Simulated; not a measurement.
Ti II, configuration [Ar] 3d2 4s1 (the NIST ground configuration). Calculated with a radial shooting solver on a logarithmic mesh with Libxc functionals: scalar-relativistic Kohn-Sham, PBE, spin-polarised, spherical densities, finite nucleus; open shells are filled with parallel spins first; Fermi nuclear charge, rms radius 3.5921 fm.

Normalised radial functions P(r) = r R(r), r in bohr:

r	2p down	3d down
0.002623	0.0025	0.0000
0.003415	0.0041	0.0000
0.004447	0.0067	0.0000
0.005837	0.0113	0.0000
0.007601	0.0185	0.0000
0.009897	0.0303	0.0001
0.01299	0.0501	0.0001
0.01692	0.0809	0.0003
0.02203	0.1290	0.0006
0.02891	0.2054	0.0013
0.03765	0.3161	0.0026
0.04902	0.4738	0.0053
0.06434	0.6944	0.0108
0.08378	0.9637	0.0211
0.1091	1.2673	0.0397
0.1432	1.5658	0.0733
0.1865	1.7642	0.1269
0.2428	1.7873	0.2079
0.3187	1.5771	0.3234
0.415	1.1812	0.4609
0.5404	0.7200	0.6051
0.7093	0.3316	0.7302
0.9236	0.1128	0.7899
1.203	0.0256	0.7652
1.579	0.0032	0.6606
2.055	0.0002	0.5145
2.676	0.0000	0.3552
3.513	0.0000	0.2009
4.574	0.0000	0.0917
5.957	0.0000	0.0323
7.819	0.0000	0.0078
10.18	0.0000	0.0013

2p down: eigenvalue -451.05 eV, 0 radial nodes, <r> = 0.290 bohr, 90 % of the charge inside 0.476 bohr. 3d down (empty): eigenvalue -10.099 eV, 0 radial nodes, <r> = 1.50 bohr, 90 % of the charge inside 2.61 bohr.

Timing: the calculation behind this needed 0.17 s of wall time on one thread (processor not recorded).
